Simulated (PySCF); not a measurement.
C₃H₉NSi₂, SMILES CC1[SiH2]N[SiH2]C=1. Heavy atoms are numbered as in [CH3:1][C:2]1=[CH:3][SiH2:4][NH:5][SiH2:6]1. Hydrogens are named by the atom that carries them.

Geometry optimised at B3LYP-D3(BJ)/def2-SVP. The structure was generated by enumeration, and PubChem lists no compound with its InChIKey, so it may never have been made.

Calculation: PBE0/def2-TZVP (PySCF).

Atomic charges (e), one atom of each kind:

```tsv
atom	Mulliken	Löwdin	IAO	meta-Löwdin
C1 (CH3)	[?]	-0.29	-0.43	-0.34
C2	-0.05	-0.28	-0.23	-0.17
C3 (CH)	[?]	-0.25	-0.45	-0.37
Si4 (SiH2)	0.36	0.22	0.90	0.73
N5 (NH)	[?]	-0.19	-0.95	-0.80
Si6 (SiH2)	[?]	0.25	0.89	0.71
H on C1	0.12	0.13	0.15	0.12
H on C3	0.11	0.13	0.15	0.12
H on Si4	-0.04	-0.04	-0.15	-0.12
H on N5	0.22	0.17	0.28	0.24
H on Si6	[?]	-0.04	-0.15	-0.12
```

### Question
Complete the blanks. (An estimate is asked for; the answer gives what the named calculation found.)

### Answer

- C1 (CH3), Mulliken: -0.39
- C3 (CH), Mulliken: -0.27
- N5 (NH), Mulliken: -0.55
- Si6 (SiH2), Mulliken: 0.34
- H on Si6, Mulliken: -0.04

### Question
Give the Mayer and Wiberg (Löwdin basis) orders of the bonds. (Estimate from the structure and the level; the computed values follow.)

### Answer

```json
[
 {"bond": "C1–C2", "Mayer": "0.94", "Wiberg": "1.28"},
 {"bond": "C2–C3", "Mayer": "1.85", "Wiberg": "1.96"},
 {"bond": "C3–Si4", "Mayer": "1.01", "Wiberg": "1.09"},
 {"bond": "Si4–N5", "Mayer": "1.10", "Wiberg": "1.37"},
 {"bond": "C2–Si6", "Mayer": "1.00", "Wiberg": "0.99"},
 {"bond": "N5–Si6", "Mayer": "1.13", "Wiberg": "1.38"}
]
```
